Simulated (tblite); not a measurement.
C4H12NPSi2.
Geometry (GFN2-xTB, Å), atoms numbered from 1 in this order:
```xyz
20
C4H12NPSi2 angstrom
C     -2.0752   -1.1439    1.0284
C     -1.2045   -0.4946   -0.0410
C     -1.6567    0.9493   -0.3079
C     -2.9909    0.9844   -0.8458
N     -4.0517    0.9843   -1.2732
Si     0.6489   -0.5460    0.4365
P      1.7477    0.6467   -1.1020
Si     3.8695    0.2524   -0.5383
H     -3.1233   -1.1361    0.7314
H     -1.7730   -2.1757    1.1883
H     -1.9849   -0.6145    1.9753
H     -1.3343   -1.0566   -0.9733
H     -0.9847    1.4239   -1.0328
H     -1.6391    1.5319    0.6185
H      0.8186   -0.0161    1.7976
H      1.1232   -1.9314    0.4109
H      1.6550    1.8494   -0.4314
H      4.0906    0.3168    0.9083
H      4.6725    1.2715   -1.2116
H      4.1871   -1.0852   -1.0307
```

All values are computed: GFN2-xTB (tblite) harmonic vibrations without scaling, gas phase. Against measured fundamentals such values can be off by several per cent, at times by over 20. Modes of hydrogen on phosphorus and silicon can be 10 to 20 % off. One conformer, not necessarily the lowest.

Harmonic wavenumbers (cm⁻¹): 25.4, 43.8, 56.7, 74.6, 84.4, 112.3, 142.0, 225.6, 240.8, 281.4, 355.0, 390.6, 417.9, 456.7, 471.4, 500.6, 507.1, 530.4, 569.2, 658.5, 676.5, 726.5, 739.7, 755.0, 768.3, 774.7, 782.5, 874.7, 927.0, 1001.5, 1016.9, 1085.4, 1120.4, 1174.3, 1219.7, 1285.4, 1315.3, 1418.3, 1424.1, 1504.7, 1507.8, 2191.5, 2238.7, 2244.2, 2269.2, 2284.1, 2334.7, 2408.5, 2919.3, 2924.0, 2949.8, 3015.2, 3024.0, 3043.5.

A = 2694, B = 476.3, C = 417.5 MHz; mass 161.025 u (most abundant isotopes); point group C1, symmetry number 1.

**Question.** Zero-point energy?

**Answer.** ½Σν̃ = 31045 cm⁻¹ = 371.38 kJ/mol.

**Question.** What is S at 200 K and 1 bar for an ideal gas of classical rigid rotors and harmonic oscillators?

**Answer.** Translation 163.93, rotation 123.78, vibration 129.97: S = 417.7 J/(mol K).

**Question.** And Cp and H(200 K) − H(0)?

**Answer.** Cp = 153.01 J/(mol K), of which vibrations give 119.75 (their classical limit is 54 R = 449.0); H(200 K) − H(0) = 19.58 kJ/mol without the zero-point energy, 12.93 from vibrations.

**Question.** Blend soft modes into free rotors: weight 1/[1 + (100 cm⁻¹/ν̃)⁴] for the oscillator and the rest for a rotor with moment μB/(μ + B), μ = h/(8π²ν), B = 10⁻⁴⁴ kg m². What vibrational entropy results?

**Answer.** 113.98 J/(mol K) in place of 129.97, which changes −T·S at 200 K by +3.20 kJ/mol.

**Question.** How do the functions run with temperature in this model?

**Answer.** 
```
 T (K)  S (J/(mol K))  Cp (J/(mol K))  H − H(0) (kJ/mol)  G − H(0) (kJ/mol)  ln q(vib)
   150          377.7           125.9              12.60             -44.06       5.87
   250          454.7           179.1              27.89             -85.78       9.77
298.15          488.2           202.3              37.08            -108.48      11.56
   400          553.8           244.5              59.91            -161.61      15.22
   600          665.2           305.0             115.25            -283.85      21.90
   900          800.9           363.8             216.28            -504.53      30.80
```

q(vib) and H(0) count from the zero-point level.

**Question.** What must be added to the electronic energy to get the Gibbs energy at 200 K and 1 bar?

**Answer.** ZPE + [H(200 K) − H(0)] − T·S = 371.38 + 19.58 − 83.54 = 307.42 kJ/mol.

Hindered rotation and anharmonicity are outside this model. Other conformers, if any are populated, would add a mixing term that is left out. The structure is chiral; the term R ln 2 for an equal mix with its mirror image is left out.

The GFN2-xTB harmonic vibrations run behind this (20 atoms in its input) took 1.9 s of wall time on one thread of Arm Neoverse N1. The host was shared, so the time is rough.
